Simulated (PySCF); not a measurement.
Job file and geometry (Å, from GFN2-xTB) of an NMR shielding run on SMILES C=N[Si@@H](Br)[SiH2]C, C₂H₈BrNSi₂, GIAO PBE0/pcSseg-1 NMR shielding, non-relativistic, gas phase (PySCF 2.14.0, density-fitted response routines); density fitting, a coarse starting grid and PySCF grid level 2 are the driver's defaults:

```
$ OMP_NUM_THREADS=1 python probes_run.py task.json out

{"job": {"kind": "nmr", "xc": "PBE0", "basis": "pcSseg-1"}, "charge": 0, "multiplicity": 1}
C      2.692865     1.301573     0.039363
N      1.583690     0.967117    -0.428596
Si     0.781240    -0.547599    -0.534458
Br     2.221354    -2.201198     0.015179
Si    -1.047131    -0.563899     0.876857
C     -2.547834     0.021009    -0.118524
H      2.985006     2.347257     0.025408
H      3.414513     0.600605     0.469699
H      0.635470    -0.731533    -1.973420
H     -0.843194     0.301352     2.046176
H     -1.289735    -1.925707     1.371365
H     -2.413049     1.038520    -0.475341
H     -2.726360    -0.611007    -0.984927
H     -3.447513     0.003037     0.489129
```

**Question.** What does the program print?

**Answer.** 
```
coarse grid: 55416 points
cycle   1  E = -3287.8882660573  dE = -8.137e-01  |g| = 8.066e-01  |ddm| = 3.435e+00
cycle   2  E = -3287.8294944423  dE =  5.877e-02  |g| = 7.584e-01  |ddm| = 9.545e-01
cycle   3  E = -3287.9256494534  dE = -9.616e-02  |g| = 3.299e-01  |ddm| = 8.024e-01
cycle   4  E = -3287.9477184146  dE = -2.207e-02  |g| = 7.278e-02  |ddm| = 2.605e-01
cycle   5  E = -3287.9489804889  dE = -1.262e-03  |g| = 1.798e-02  |ddm| = 7.624e-02
cycle   6  E = -3287.9490542815  dE = -7.379e-05  |g| = 2.074e-03  |ddm| = 1.566e-02
cycle   7  E = -3287.9490548399  dE = -5.584e-07  |g| = 6.259e-04  |ddm| = 2.452e-03
final grid: 113312 points
cycle   8  E = -3287.9490799665  dE = -2.150e-08  |g| = 7.322e-04  |ddm| = 2.086e-03
cycle   9  E = -3287.9490798487  dE =  1.178e-07  |g| = 1.044e-03  |ddm| = 1.542e-03
cycle  10  E = -3287.9490800663  dE = -2.176e-07  |g| = 2.200e-04  |ddm| = 9.059e-04
cycle  11  E = -3287.9490800760  dE = -9.642e-09  |g| = 1.699e-05  |ddm| = 1.647e-04
cycle  12  E = -3287.9490800760  dE = -7.003e-11  |g| = 5.109e-06  |ddm| = 2.315e-05
converged SCF energy = -3287.9490800760

GIAO shielding tensors (ppm)
atom      isotropic    diamagn.    paramagn.     s11        s22        s33       span
  0 C       13.015     251.157    -238.143    -79.132    -17.459    135.635    214.767
  1 N     -145.159     332.854    -478.014   -520.948   -180.081    265.551    786.499
  2 Si     359.899     879.569    -519.670    322.686    363.471    393.540     70.853
  3 Br    2663.899    3126.000    -462.101   2529.914   2636.708   2825.074    295.160
  4 Si     416.361     881.060    -464.699    390.209    405.770    453.105     62.896
  5 C      196.163     252.832     -56.669    191.012    198.157    199.320      8.308
  6 H       23.126      28.226      -5.099     21.719     23.070     24.591      2.872
  7 H       23.009      29.298      -6.289     20.747     21.477     26.803      6.057
  8 H       25.452      29.410      -3.958     21.204     24.439     30.711      9.507
  9 H       27.735      30.211      -2.476     24.313     26.367     32.526      8.214
 10 H       27.661      29.717      -2.056     23.676     27.331     31.975      8.299
 11 H       31.330      31.302       0.028     26.427     28.944     38.619     12.192
 12 H       31.343      30.304       1.039     26.535     29.305     38.188     11.653
 13 H       31.266      28.136       3.129     26.229     27.877     39.691     13.462
```

Relativistic effects, spin–orbit coupling among them, are left out; they matter for Br and for the light atoms bonded to it.

Size and cost of the density-fitted run: 180 basis functions, 50 s wall time on 1 thread of an Arm Neoverse N1, shared host; peak memory 0.86 GiB.
